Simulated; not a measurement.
Tm II, configuration [Xe] 4f13 6s1.

Method: Dirac Kohn-Sham, BLYP, spin-unpolarised, spherical densities, finite nucleus; open shells fill j = l - 1/2 first; Fermi nuclear charge, rms radius 5.2256 fm; computed with a radial shooting solver on a logarithmic mesh with Libxc functionals.

Energy parts (hartree):
part                       energy
total                 -13581.3553
kinetic                15035.5032
electron-nucleus      -33644.7732
Hartree                 5315.5234
exchange-correlation    -287.6087

Orbitals (lengths in bohr, moments of r in powers of bohr; <r^-3> diverges for s and p1/2; r(90%) holds 90 % of the orbital's charge):
orbital  occ.  eigenvalue (hartree)       <r^4>  <r^-3>   <1/r>  r(90%)
1s1/2       2             -2176.146   8.081e-07       -   79.07  0.0363
2s1/2       2             -367.1493   0.0001243       -   19.05   0.131
2p1/2       2             -350.0269  0.00007586       -   19.03   0.116
2p3/2       4             -313.9941   0.0001046   12820   16.42   0.126
3s1/2       2             -82.68638    0.004695       -   6.978   0.324
3p1/2       2             -75.13879    0.004200       -   6.896   0.316
3p3/2       4             -67.53104    0.005335    2814   6.227   0.335
3d3/2       4             -54.63078    0.003726   480.4   6.115   0.307
3d5/2       6             -52.96788    0.004011   418.1   5.952   0.313
4s1/2       2             -16.47074      0.1143       -   2.920   0.716
4p1/2       2             -13.43430      0.1279       -   2.811   0.737
4p3/2       4             -11.71582      0.1633   635.6   2.579   0.784
4d3/2       4              -6.71601      0.2258   93.11   2.356   0.851
4d5/2       6              -6.40346      0.2447   79.52   2.299   0.868
5s1/2       2              -2.19781       4.408       -   1.085    1.78
5p1/2       2              -1.37912       7.811       -  0.9481    2.06
5p3/2       4              -1.16877       10.89   75.73  0.8646    2.24
4f5/2       6              -0.37543       2.853   11.76   1.705    1.40
6s1/2       1              -0.33903       314.3       -  0.3522    5.21
4f7/2       7              -0.33147       3.497   11.15   1.672    1.44
5d3/2       0              -0.24717       176.2   3.197  0.4777    4.50
5d5/2       0              -0.23698       201.5   2.593  0.4599    4.66
6p1/2       0              -0.21441       810.3       -  0.2775    6.61
6p3/2       0              -0.19782        1031   6.199  0.2603    7.02

The highest occupied level is 4f7/2 at -9.020 eV. The electron density at the nucleus is 9.5e+05 e/bohr^3.

Cost: the calculation behind this needed 0.36 s of wall time on one thread (processor not recorded).
